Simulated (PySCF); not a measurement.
def2 core potentials replace the inner electrons of Sn.

Excitations are Tamm–Dancoff values on a coarser integration grid. The basis has no diffuse functions, so Rydberg states are missing or too high.

Z-matrix (Å, degrees):
```
Sn
O 1 1.9841
O 1 1.9870 2 104.72
Sn 3 1.9868 1 118.56 2 -55.05
O 4 1.9829 3 104.87 1 -54.72
O 1 1.9878 2 104.73 3 -109.49
Sn 6 1.9859 1 118.57 2 54.52
O 7 1.9835 6 104.70 1 -54.42
Sn 8 1.9889 7 118.48 6 54.86
O 9 1.9825 8 104.71 7 54.72
C 9 2.1293 10 116.79 4 -179.82
H 11 1.1004 9 106.20 10 61.31
H 11 1.1016 12 107.67 9 114.17
C 11 1.5258 12 112.60 13 123.90
H 14 1.1026 11 109.36 12 175.34
H 14 1.1044 15 105.84 11 117.89
C 14 1.5283 15 108.99 16 117.32
H 17 1.1033 14 108.22 15 -51.71
H 17 1.1047 18 105.77 14 -116.72
C 17 1.5211 18 109.32 19 -118.06
H 20 1.1004 17 111.32 18 55.44
H 20 1.1012 21 107.12 17 -122.76
H 20 1.1023 21 107.57 22 -115.23
C 7 2.1294 8 116.40 9 -179.28
H 24 1.1005 7 106.07 8 55.72
H 24 1.1016 25 107.64 7 114.08
C 24 1.5256 25 112.58 26 123.85
H 27 1.1027 24 109.36 25 176.11
H 27 1.1043 28 105.85 24 117.92
C 27 1.5283 28 108.93 29 117.34
H 30 1.1032 27 108.23 28 -51.58
H 30 1.1047 31 105.77 27 -116.74
C 30 1.5211 31 109.31 32 -118.06
H 33 1.1004 30 111.31 31 55.47
H 33 1.1012 34 107.11 30 -122.77
H 33 1.1022 34 107.57 35 -115.23
C 4 2.1295 5 116.65 7 179.91
H 37 1.1004 4 106.23 5 63.89
H 37 1.1016 38 107.65 4 114.09
C 37 1.5257 38 112.62 39 123.87
H 40 1.1027 37 109.37 38 175.00
H 40 1.1045 41 105.82 37 117.90
C 40 1.5283 41 109.02 42 117.28
H 43 1.1033 40 108.22 41 -51.64
H 43 1.1049 44 105.77 40 -116.73
C 43 1.5213 44 109.33 45 -118.06
H 46 1.1005 43 111.32 44 55.46
H 46 1.1012 47 107.11 43 -122.76
H 46 1.1024 47 107.57 48 -115.22
C 1 2.1296 2 116.48 9 -179.80
H 50 1.1004 1 106.19 2 53.59
H 50 1.1016 51 107.64 1 114.12
C 50 1.5257 51 112.60 52 123.85
H 53 1.1028 50 109.36 51 175.89
H 53 1.1043 54 105.83 50 117.89
C 53 1.5283 54 108.87 55 117.36
H 56 1.1032 53 108.22 54 -51.72
H 56 1.1047 57 105.76 53 -116.72
C 56 1.5210 57 109.31 58 -118.04
H 59 1.1004 56 111.30 57 55.50
H 59 1.1012 60 107.12 56 -122.75
H 59 1.1022 60 107.57 61 -115.24
```
Charge 0, multiplicity 1.

Task: Estimate the dipole moment, brightest of the four lowest singlets (TDA) and HOMO that PBE-D3(BJ)/def2-SVP // PBE0-D3(BJ)/def2-SVP (PySCF) returns for this input.

Result: 
```json
{
  "dipole_moment": "0.44 D",
  "brightest of the four lowest singlets (TDA)": "4.24 eV",
  "HOMO": "-5.82 eV"
}
```
